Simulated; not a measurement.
Problem. Po3+, configuration [Hg] 6p1. Calculated with a radial shooting solver on a logarithmic mesh with Libxc functionals: Dirac Kohn-Sham, LDA (Slater exchange, Perdew-Wang correlation), spin-unpolarised, spherical densities, point nucleus; open shells fill j = l - 1/2 first. Some entries of the table are withheld. Estimate them.

orbital  occ.  eigenvalue (hartree)  <r^2> (bohr^2)
1s1/2       2             -3420.317       0.0003356
2s1/2       2             -617.6503        0.005020
2p1/2       2             -593.8309        0.003519
2p3/2       4             -503.6307        0.004697
3s1/2       2             -150.6695         0.03251
3p1/2       2             -139.8872             (1)
3p3/2       4             -119.6249             (2)
3d3/2       4             -101.9866         0.02717
3d5/2       6             -97.70579         0.02887
4s1/2       2             -35.82057          0.1548
4p1/2       2             -31.11486             (3)
4p3/2       4             -26.07819             (4)
4d3/2       4                   (5)          0.1923
4d5/2       6                   (6)          0.2027
4f5/2       6              -7.53401          0.2162
5s1/2       2              -7.35918          0.7331
4f7/2       8              -7.31412          0.2222
5p1/2       2              -5.69646          0.8291
5p3/2       4              -4.68798           1.008
5d3/2       4              -2.34364           1.502
5d5/2       6              -2.21460           1.604
6s1/2       2              -1.60437           4.154
6p1/2       1              -1.20458           5.432
6p3/2       0              -1.06903           6.539

Solution. 
(1) 3p1/2 <r^2> (bohr^2): 0.02947
(2) 3p3/2 <r^2> (bohr^2): 0.03576
(3) 4p1/2 <r^2> (bohr^2): 0.1564
(4) 4p3/2 <r^2> (bohr^2): 0.1870
(5) 4d3/2 eigenvalue (hartree): -18.43121
(6) 4d5/2 eigenvalue (hartree): -17.49154

The run behind this took 0.24 s (wall time) on one thread (processor not recorded).
